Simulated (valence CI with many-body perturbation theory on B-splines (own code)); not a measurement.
# Mt103+ in brief

Calculated by configuration interaction combined with many-body perturbation theory (CI+MBPT): four valence electrons over a frozen Dirac-Fock core [He], a basis of 11 s, 11 p, 9 d, 7 f, 5 g, 2 h, 1 i functions for each j, with the one-electron correlation potential Σ1, the two-electron term Σ2, the three-electron term Σ3, Breit, model QED; selected CI, second order for the rest (own B-spline code, finite nucleus).

The last digits are not significant, and no measured levels were compared; by estimate large intervals hold to a few tenths of a per cent, small ones and those within an open d or f shell to about a per cent. Among the levels kept, up to 280 cm⁻¹ of a level comes from second order outside the variational space, and about a tenth of that is noise between levels of different J, which matters for small intervals.

Levels are named by their leading jj configuration (3d3/2^4 stands for four electrons in 3d with j = 3/2), which in mixed levels can hold well under half, so a name can repeat and another be missing.

Rates and lifetimes use the calculated energies. Strong lines usually hold to 10 to 20 %, long lifetimes can be off by a factor of two.

(1) What is the ground level?

(2) How well does LS coupling describe the low levels?

(3) What is the ionisation energy?

(4) Among levels below 37146 eV, which E1 lines absorb most strongly from the ground level?

(5) What are the static dipole polarisabilities of the lowest levels?

(6) Where does the other parity begin?

Answers

(1) (2s^2 2p1/2^2) J=0, composition 67 % 2s²2p² ³P + 33 % 2s²2p² ¹S.

(2) Among the lowest 20 levels the leading LS term, summed over configurations, holds 68 % on average. For single configurations the figures are 68 % in LS and 100 % in jj coupling. Terms mix most in the J = 1 level at 10345 eV, where the leading one holds 33 %.

(3) 48549 eV; NIST lists 48500 ± 500 eV (theoretical).

(4) to (2s^2 2p1/2 3d3/2) J=1 at 0.03961 nm, f = 0.790; to (2s 2p1/2^2 2p3/2) J=1 at 0.1199 nm, f = 0.574; to (2s 2p1/2^2 3p1/2) J=1 at 0.04302 nm, f = 0.278.

(5) (2s^2 2p1/2^2) J=0 5.49e-06 bohr³, of which the core gives 2.68e-08.

(6) At (2s 2p1/2^2 2p3/2) J=2, 10186 eV.

The calculation behind this took 2.5 min of wall time on one thread of Arm Neoverse V2. The host was shared with other jobs.
